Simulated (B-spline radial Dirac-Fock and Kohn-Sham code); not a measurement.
Scattering functions of Fm⁹⁵⁺

System: fermium as Fm⁹⁵⁺ in the configuration [He] 2s2 2p1.

These are calculated numbers from a B-spline atomic structure program; the model is Dirac-Fock densities. f₀ is the Fourier transform of the spherical electron density, S the Waller-Hartree incoherent function, and s = sin θ/λ.

| s (Å⁻¹) | f₀ | S |
| --- | --- | --- |
| 0 | 5.000 | 0.000 |
| 0.05 | 5.000 | 0.000 |
| 0.1 | 4.999 | 0.001 |
| 0.15 | 4.999 | 0.002 |
| 0.2 | 4.997 | 0.004 |
| 0.25 | 4.996 | 0.007 |
| 0.3 | 4.994 | 0.009 |
| 0.35 | 4.992 | 0.013 |
| 0.4 | 4.990 | 0.017 |
| 0.45 | 4.987 | 0.021 |
| 0.5 | 4.984 | 0.026 |
| 0.6 | 4.977 | 0.037 |
| 0.7 | 4.969 | 0.051 |
| 0.8 | 4.960 | 0.066 |
| 0.9 | 4.950 | 0.084 |
| 1 | 4.938 | 0.103 |
| 1.1 | 4.925 | 0.124 |
| 1.2 | 4.911 | 0.147 |
| 1.4 | 4.879 | 0.198 |
| 1.6 | 4.843 | 0.257 |
| 1.8 | 4.803 | 0.321 |
| 2 | 4.759 | 0.391 |
| 2.5 | 4.632 | 0.588 |
| 3 | 4.485 | 0.809 |
| 3.5 | 4.322 | 1.045 |
| 4 | 4.146 | 1.288 |
| 5 | 3.775 | 1.762 |
| 6 | 3.401 | 2.188 |

f₀ starts at the number of electrons, 5. The sum of ⟨r²⟩ over the electrons is 0.008524 bohr².
